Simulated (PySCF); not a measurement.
Species: C₇H₅ClF₄.
Numbering: `[F:1][C:2]([F:3])=[C:4]([F:5])[C@@H:6]1[CH2:7][C@:8]12[CH2:9][C@@:10]2([F:11])[Cl:12]` (hydrogens: H13 on C6; H14, H15 on C7; H16, H17 on C9)

Structure optimised with GFN2-xTB, isolated species.

Question: What internal coordinates does the optimisation give?

Answer: 
```tsv
bond	length (Å)	order
F1–C2	1.324	single
C2–F3	1.329	single
C2=C4	1.330	double
C4–F5	1.347	single
C4–C6	1.472	single
C6–C7	1.521	single
C7–C8	1.475	single
C8–C9	1.491	single
C9–C10	1.506	single
C10–F11	1.357	single
C10–Cl12	1.756	single
C6–C8	1.494	single
C8–C10	1.470	single
C6–H13	1.082	single
C7–H14	1.080	single
C7–H15	1.079	single
C9–H16	1.080	single
C9–H17	1.081	single
```

Orders are formal, as drawn. A selection of angles:
```tsv
angle	degrees
F1–C2–F3	111.0
F1–C2–C4	126.1
F3–C2–C4	122.9
C2–C4–F5	118.6
C2–C4–C6	125.2
F5–C4–C6	116.2
C4–C6–C7	119.0
C4–C6–C8	118.6
C7–C6–C8	58.6
C6–C7–C8	59.8
C7–C8–C9	138.8
C7–C8–C10	138.7
C9–C8–C10	61.1
C6–C8–C7	61.6
C6–C8–C9	137.0
C6–C8–C10	136.3
C8–C9–C10	58.8
C9–C10–F11	118.0
C9–C10–Cl12	120.7
F11–C10–Cl12	110.5
C8–C10–C9	60.1
C8–C10–F11	118.8
C8–C10–Cl12	120.6
```

Torsions: F1–C2–C4–F5 0° (synperiplanar); C2–C4–C6–C7 -146° (anticlinal); C4–C6–C7–C8 -108° (anticlinal); C6–C7–C8–C9 130° (anticlinal); C7–C8–C9–C10 132° (anticlinal); C8–C9–C10–F11 109° (anticlinal); C4–C6–C8–C7 108° (anticlinal); C7–C8–C10–C9 -132° (anticlinal).

Of the pairs four or more bonds apart, F3···H13 is among the closest relative to their van der Waals radii: 2.55 Å, 95 % of the sum of Bondi's values. The C–F distances run from 1.324 Å (F1–C2, drawn single) to 1.357 Å (C10–F11, drawn single), a spread of 0.033 Å. The 3-membered ring C8–C9–C10 has internal angles of 58.8° to 61.1°. The C–C distances run from 1.330 Å (C2=C4, drawn double) to 1.521 Å (C6–C7, drawn single), a spread of 0.191 Å. The 3-membered ring C6–C7–C8 has internal angles of 58.6° to 61.6°.

Point group: C1 (no symmetry element, even within 0.4 Å). Whether it is a minimum is left open (no frequencies). One conformer, not necessarily the lowest.

These are computed values.

Run time: the PBE0/pcSseg-1 NMR shielding run behind this (17 atoms in its input) took 58 s of wall time on one thread (processor not recorded).
